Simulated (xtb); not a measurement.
Someone meant to run GFN2-xTB (xtb) on Ti, triplet (GFN-xTB shapes and energies of metal compounds can be far from the true ones), atoms displaced at random by about 0.06 Å a coordinate.

Here is a job for xtb.
```
$ xtb mol.xyz --gfn 2 --chrg 0 --uhf 2 --ohess --iterations 3 --json

# file mol.xyz
1

Ti    -0.00105163     0.05998950    -0.07082932
```

Output, abridged:

```
          :  -> wf. convergence          0.1000000E-03 e    :
          :  Broyden damping             0.4000000          :
          :  net charge                          0          :
          :  unpaired electrons                  2          :
          ...................................................

 iter      E             dE          RMSdq      gap      omega  full diag
   1     -1.3655002 -0.136550E+01  0.141E+01    0.00       0.0  T
   2     -1.3655002 -0.888178E-15  0.113E+01    0.00       0.0  T
   3     -1.3655002 -0.666134E-15  0.871E+00    0.00       0.0  T

   *** convergence criteria cannot be satisfied within 3 iterations ***

         #    Occupation            Energy/Eh            Energy/eV
      -------------------------------------------------------------
         1        2.0000           -0.3891558             -10.5895
         2        0.4000           -0.2283855              -6.2147
         3        0.4000           -0.2283855              -6.2147 (HOMO)
         4        0.4000           -0.2283855              -6.2147 (LUMO)
         5        0.4000           -0.2283855              -6.2147
         6        0.4000           -0.2283855              -6.2147
         7                         -0.0464399              -1.2637
         8                         -0.0464399              -1.2637
ERROR STOP

Error termination. Backtrace:
         9                         -0.0464399              -1.2637
      -------------------------------------------------------------
                  HL-Gap            0.0000000 Eh            0.0000 eV
             Fermi-level           -0.2687707 Eh           -7.3136 eV

 transition dipole moment (au) for excitation:           2           3
     X       Y       Z
  -0.0000  -0.0000  -0.0000  total (au/Debye):    0.000   0.000
 dE (eV)             :    0.000
 oscillator strength :  0.12080E-44

########################################################################
[ERROR] Program stopped due to fatal error
-3- Single point calculation terminated
-2- xtb_calculator_singlepoint: Electronic structure method terminated
-1- scf: Self consistent charge iterator did not converge
########################################################################

abnormal termination of xtb
```

Task: What went wrong, and how is it mended?

Result: --iterations 3 is too few SCF cycles. The run doesn't converge: `-1- scf: Self consistent charge iterator did not converge`. Mend: leave the default.
```diff
-$ xtb mol.xyz --gfn 2 --chrg 0 --uhf 2 --ohess --iterations 3 --json
+$ xtb mol.xyz --gfn 2 --chrg 0 --uhf 2 --ohess --json
```
The mended run converges to -1.36550 Eh.
